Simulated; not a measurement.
Reaction (ligand exchange at a Zn–C bond): `O[C](F)(Cl)[ZnH]` + `C[SiH2]O` → `C[SiH2][O][ZnH]` + `OC(F)Cl`

Computed with an electronic-structure code on PBE0-D4/def2-TZVP structures; ΔE is electronic, products minus reactants. CCSD(T)/CBS adds triple-zeta CCSD(T) − MP2 to the extrapolated MP2 energy (def2 sets, frozen cores). This one scheme is used for every species. Functionals use def2-TZVPP. B3LYP here is the variant with VWN-RPA as its local correlation; programs differ in this. HSE06 is defined as in plane-wave codes. Scalar relativity is left out up to krypton. One conformer a species, not always the lowest.

| level | ΔE (kJ/mol) | difference from CCSD(T)/CBS |
| --- | --- | --- |
| LDA (SPW92) | -86.3 | 15.9 |
| PBE-D4 | -84.7 | 17.5 |
| revPBE-D4 | -83.2 | 19.0 |
| BLYP-D4 | -88.9 | 13.3 |
| r2SCAN-D4 | -96.3 | 5.9 |
| B97M-V | -100.4 | 1.8 |
| PBE0-D4 | -93.5 | 8.7 |
| B3LYP-D4 | -96.1 | 6.1 |
| r2SCANh-D4 | -98.2 | 4.0 |
| r2SCAN0-D4 | -101.0 | 1.2 |
| HSE06-D4 | -93.2 | 9.0 |
| BHLYP-D4 | -106.5 | -4.3 |
| CAM-B3LYP-D4 | -102.6 | -0.4 |
| ωB97X-V | -100.2 | 2.0 |
| B2PLYP | -103.5 | -1.3 |
| PBE-QIDH | -104.5 | -2.3 |
| PBE | -85.5 | 16.7 |
| BLYP | -90.9 | 11.3 |
| r2SCAN | -96.3 | 5.9 |
| PBE0 | -94.0 | 8.2 |
| B3LYP | -97.6 | 4.6 |
| r2SCANh | -98.2 | 4.0 |
| HSE06 | -93.7 | 8.5 |
| BHLYP | -107.6 | -5.4 |
| CAM-B3LYP | -103.1 | -0.9 |
| LC-ωPBE | -101.7 | 0.5 |
| RPA@PBE/def2-TZVPP | -102.4 | -0.2 |
| HF/def2-SVP | -130.0 | -27.8 |
| MP2/def2-SVP | -120.6 | -18.4 |
| CCSD/def2-SVP | -119.9 | -17.7 |
| CCSD(T)/def2-SVP | -116.5 | -14.3 |
| HF/def2-TZVPP | -121.1 | -18.9 |
| SCS-MP2/def2-TZVPP | -111.5 | -9.3 |
| CCSD/def2-TZVPP | -108.5 | -6.3 |
| CCSD(T)/def2-TZVPP | -105.1 | -2.9 |
| HF/def2-QZVPP | -124.6 | -22.4 |
| SCS-MP2/def2-QZVPP | -111.1 | -8.9 |
| HF/CBS(def2) | -125.0 | -22.8 |
| MP2/CBS(def2) | -105.6 | -3.4 |
| CCSD/CBS(def2) | -105.6 | -3.4 |
| CCSD(T)/CBS | -102.2 | 0 |

Largest T1 diagnostic among the species: 0.015.

From BLYP to BHLYP (50 % exact exchange), in def2-TZVPP and without D4, ΔE moves by −16.7 kJ/mol. In def2-TZVPP, CCSD(T) changes the Hartree–Fock value by +16.0 kJ/mol (the triples alone add +3.4 kJ/mol) and MP2 by +12.6 kJ/mol.

CCSD(T)/CBS has its own doubt, a few kJ/mol, so smaller differences from it don't rank the levels.

Wall times of runs on species here (6 to 10 atoms): revPBE-D4/def2-TZVPP single point (4 runs), 1.2 to 3.1 s each on 2 to 4 threads; PBE-D4/def2-TZVPP single point (4 runs), 1.5 to 4.2 s each on 2 to 4 threads; BHLYP-D4/def2-TZVPP single point (4 runs), 1.8 to 6.5 s each on 2 to 4 threads; r2SCANh-D4/def2-TZVPP single point (4 runs), 3.1 to 8.5 s each on 2 to 4 threads; B97M-V/def2-TZVPP single point (4 runs), 5.5 to 19 s each on 2 to 4 threads; PBE0-D4/def2-TZVP vibrational analysis (4 runs), 47 s to 2.3 min each on 2 to 4 threads, plus one NVIDIA H100 GPU for one of the runs. They ran on various AMD EPYC and Arm Neoverse processors (where recorded). Some hosts and some GPUs were shared, and the program was a development build.
